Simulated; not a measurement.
`B[SiH]1BO1` + `C[SiH2]N` → `BN[SiH2]C` + `B1O[SiH2]1`  (cleavage of the B–Si bond)

Computed with an electronic-structure code on PBE0-D4/def2-TZVP structures; ΔE is electronic, products minus reactants. CCSD(T)/CBS adds triple-zeta CCSD(T) − MP2 to the extrapolated MP2 energy (def2 sets, frozen cores). This one scheme is used for every species. DFT in def2-TZVPP. Each species was taken in one conformer, which may not be the lowest.

| level | ΔE (kJ/mol) | difference from CCSD(T)/CBS |
| --- | --- | --- |
| PBE-D4 | -131.0 | 15.8 |
| r2SCANh-D4 | -139.7 | 7.1 |
| ωB97M-V | -151.5 | -4.7 |
| PBE0 | -137.9 | 8.9 |
| LC-ωPBE | -147.5 | -0.7 |
| HF/def2-SVP | -164.4 | -17.6 |
| CCSD/def2-SVP | -166.5 | -19.7 |
| CCSD(T)/def2-SVP | -166.5 | -19.7 |
| SCS-MP2/def2-TZVPP | -157.6 | -10.8 |
| CCSD/CBS(def2) | -148.4 | -1.6 |
| CCSD(T)/CBS | -146.8 | 0 |

(1) What do rigid-rotor, harmonic-oscillator terms from PBE0-D4/def2-TZVP frequencies (298.15 K, 1 bar) make of the CCSD(T)/CBS value? (An estimate is asked.)

Largest T1 diagnostic among the species: 0.021, so the coupled-cluster value is less sure than usual.

## Answers

(1) The program gave: ΔZPE = +2.5 kJ/mol, ΔH = -146.9 kJ/mol, ΔS = -12 J/(mol·K), ΔG = -143.4 kJ/mol. Modes under 50 cm⁻¹ make the entropy rough.

From BLYP to BHLYP (50 % exact exchange), in def2-TZVPP and without D4, ΔE moves by −14.3 kJ/mol. At CCSD(T), def2-SVP lies −19.7 kJ/mol from the extrapolated value and def2-TZVPP −2.5 kJ/mol. Leaving LDA and LC-ωPBE aside and taking each functional with its dispersion term where it has one, the values, not all of them listed here, spread over 22.4 kJ/mol, from CAM-B3LYP-D4 to revPBE-D4. LDA lies −8.1 kJ/mol from PBE without D4.

CCSD(T)/CBS has its own doubt, a few kJ/mol and more with outer-core shells, so smaller differences from it don't rank the levels.

Wall times of runs on species here (6 to 12 atoms): CCSD(T)/def2-SVP single point (4 runs), 0.65 to 7.5 s each; PBE-D4/def2-TZVPP single point (4 runs), 1.4 to 4.6 s each; CAM-B3LYP-D4/def2-TZVPP single point (4 runs), 1.6 to 5.5 s each; r2SCANh-D4/def2-TZVPP single point (4 runs), 2.6 to 6.5 s each; PBE0-D4/def2-TZVP relaxation (4 runs), 12 to 37 s each; PBE0-D4/def2-TZVP vibrational analysis (4 runs), 34 s to 3.8 min each. They ran on 2 threads of Arm Neoverse V1 (where recorded). Some hosts were shared with other jobs. The program was a development build.
